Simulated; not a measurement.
Reactions of `[F][GeH2][AlH2]`.

Program: an electronic-structure code. Geometries: PBE0-D4/def2-TZVP. ΔE: electronic, gas phase. CBS: MP2 limit from def2 TZ/QZ plus the TZ coupled-cluster correction, frozen cores. This one scheme is used for every species. Double bonds are as drawn, so ΔE can hold a change between cis and trans. For Ge outer-core shells are correlated without core-valence functions, which leaves a few kJ/mol of doubt a bond. Scalar relativity is left out up to krypton. One conformer a species, not always the lowest. Close contacts that the SMILES don't draw, and that count in the energies: Al···F 2.14 Å in `FC[BH][AlH2]`; Cl···Al 2.60 Å in `O[B]([AlH2])CCl`.

```
                                                                     reaction  MP2/CBS(def2) (kJ/mol)
    `[F][GeH2][AlH2]` + `O/C=N/[SiH3]` → `[AlH2][O]/C=N\[SiH3]` + `[F][GeH3]`                    -105
   `[F][GeH2][AlH2]` + `O=CNC(F)[SiH3]` → `[F][GeH]([AlH2])[SiH3]` + `O=CNCF`                     -45
     `[F][GeH2][AlH2]` + `OB[SiH](O)F` → `OB[SiH](F)[AlH2]` + `[OH][GeH2][F]`                      95
`[F][GeH2][AlH2]` + `N#CCC(F)(F)F` → `[F][GeH2][C](F)(F)F` + `N#C[CH2][AlH2]`                      14
                        `[F][GeH2][AlH2]` + `CBCC` → `[AlH2][GeH3]` + `CBCCF`                     129
              `[F][GeH2][AlH2]` + `[SiH3]Cl` → `[F][GeH2][SiH2]Cl` + `[AlH3]`                      16
                              `[F][GeH2][AlH2]` + H₂ → `[F][GeH3]` + `[AlH3]`                       6
`[F][GeH2][AlH2]` + `[SiH3][SiH2]Cl` → `[AlH2][SiH2][SiH3]` + `[F][GeH2][Cl]`                      24
                 `[F][GeH2][AlH2]` + `FBCF` → `FC[BH][AlH2]` + `[F][GeH2][F]`                     102
        `[F][GeH2][AlH2]` + `OB(Cl)CCl` → `[F][GeH2][Cl]` + `O[B]([AlH2])CCl`                      64
```

Q: Give the CCSD(T)/CBS values in the same order. (Best estimate.)

A: Computed: -98, -46, 93, 21, 121, 18, 6, 21, 103, 63 kJ/mol.

Largest T1 diagnostic: 0.015, for `[AlH2][O]/C=N\[SiH3]`.

Wall-clock times of runs on species here (2 to 13 atoms): PBE0-D4/def2-TZVP relaxation (28 runs), 0.15 to 81 s each on 2 to 4 threads, plus one NVIDIA H100 GPU for one of the runs; PBE0-D4/def2-TZVP vibrational analysis (23 runs), 0.15 s to 3.5 min each on 2 to 4 threads, plus one NVIDIA H100 GPU for one of the runs. They ran on various AMD EPYC, Arm Neoverse and Intel Xeon processors (where recorded). Some hosts and some GPUs were shared with other jobs. The program was a development build.
